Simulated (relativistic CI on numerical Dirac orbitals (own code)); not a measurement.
Calculated at this level of theory: Dirac equation for one electron, model QED (radiative potential, 1s self-energy scaled to tabulated hydrogen-like ionisation energies) (own radial code, finite nucleus).

Configurations in the expansion: 1s, 2s, 2p, 3s, 3p, 3d, 4s, 4p, 4d, 4f, 5s, 5p, 5d, 5f, 5g, 6s, 6p, 6d. Levels of other configurations are missing.

Outline of the computed level scheme of Ts CXVII. Lowest level of each configuration: 1s 2S_1/2 at 0 eV; 2p 2P°_1/2 at 176098 eV; 2s 2S_1/2 at 176750 eV; 3p 2P°_1/2 at 214338 eV; 3s 2S_1/2 at 214524 eV; 3d 2D_3/2 at 219176 eV; 4p 2P°_1/2 at 226906 eV; 4s 2S_1/2 at 226980 eV; 4d 2D_3/2 at 228891 eV.

Some strong electric-dipole decays among the lowest 14 levels: 2p 2P°_1/2 → 1s 2S_1/2 (1.2e+17 s⁻¹); 2p 2P°_3/2 → 1s 2S_1/2 (8.8e+16 s⁻¹); 3p 2P°_3/2 → 1s 2S_1/2 (2.7e+16 s⁻¹); 3p 2P°_1/2 → 1s 2S_1/2 (2.1e+16 s⁻¹); 3d 2D_3/2 → 2p 2P°_1/2 (1.3e+16 s⁻¹); 3d 2D_5/2 → 2p 2P°_3/2 (1.2e+16 s⁻¹); 4p 2P°_3/2 → 1s 2S_1/2 (1.1e+16 s⁻¹); 3p 2P°_1/2 → 2s 2S_1/2 (8.7e+15 s⁻¹).

A run of the calculation behind this took 1.2 s of wall time on one thread (processor not recorded).
